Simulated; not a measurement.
The numbers below are computed, except where a source is named.
Ba2+, configuration [Xe] (the NIST ground configuration).

Level of theory: scalar-relativistic Kohn-Sham, PBE, spin-unpolarised, spherical densities, point nucleus (a radial shooting solver on a logarithmic mesh with Libxc functionals).

Energy parts (eV):
part                      energy
total                 -221364.65
kinetic                233697.23
electron-nucleus      -534969.12
Hartree                 85272.95
exchange-correlation    -5365.71

Orbitals (lengths in bohr, moments of r in powers of bohr):
orbital  occ.  eigenvalue (eV)      <r^2>
1s          2        -37272.92  0.0008883
2s          2        -5901.903    0.01421
2p          6        -5293.418    0.01129
3s          2        -1255.697    0.09738
3p          6        -1060.651    0.09745
3d         10        -777.4614    0.08388
4s          2        -256.4004     0.5123
4p          6        -193.4906     0.5820
4d         10        -102.1597     0.7437
4f          0         -10.3511      3.094
5s          2         -45.9819      2.991
5p          6         -30.9072      4.056
5d          0         -12.9090      9.037
6s          0         -12.3415      17.05

The highest occupied level is 5p at -30.907 eV. Summed over all electrons, <r^2> = 43.99 bohr^2, which gives a Langevin (diamagnetic) susceptibility term of -34.8 x 10^-6 cm^3/mol. The density falls to 0.001 e/bohr^3 at r = 3.74 bohr. For comparison, the ionisation energy in NIST's Atomic Spectra Database is 35.844 eV (measured). In exact Kohn-Sham theory the highest level is minus the ionisation energy, but local and semilocal functionals leave it too shallow, through self-interaction and a potential that decays too fast; potentials with the right tail come closer.

The calculation behind this took 0.13 s on one thread (processor not recorded).
